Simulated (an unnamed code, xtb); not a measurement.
One start, two levels: GeI4, start shape: seesaw.

```xyz
5

Ge     0.4619    -0.2814     0.0603
I      1.3028     1.5011     1.9365
I     -0.3790    -2.0638    -1.8159
I      0.3183     1.7205    -1.7772
I     -1.7041    -0.8763     1.5963
```
Charge 0, spin multiplicity 1.

With GFN2-xTB as run in xtb the first stationary point (minimum) lies 39.5 kcal/mol below the start; the intended bonds are there, in a shape that is tetrahedral; point group Td.

Question: What does PBE0/def2-TZVP with def2 ECPs, restricted as run in the unnamed code give from the same start?

Answer: The same connectivity: the first stationary point (minimum) lies 54.6 kcal/mol below the start; the intended bonds are there, in a shape that is tetrahedral; point group Td.
Distances (Å): Ge1–I2 2.506, Ge1–I3 2.506, Ge1–I4 2.506, Ge1–I5 2.506; angles (°): I2–Ge1–I3 109.5, I2–Ge1–I4 109.5, I2–Ge1–I5 109.5, I3–Ge1–I4 109.5, I3–Ge1–I5 109.5, I4–Ge1–I5 109.5.  Bonds are judged by distance (1.2 times the sum of covalent radii, 1.32 for bridging hydrogen, 1.5 where pieces are held stiffly; atoms across a flat four-ring of two O, N, S or halogen bridges, and doubly bridged s-block atoms, are not joined).
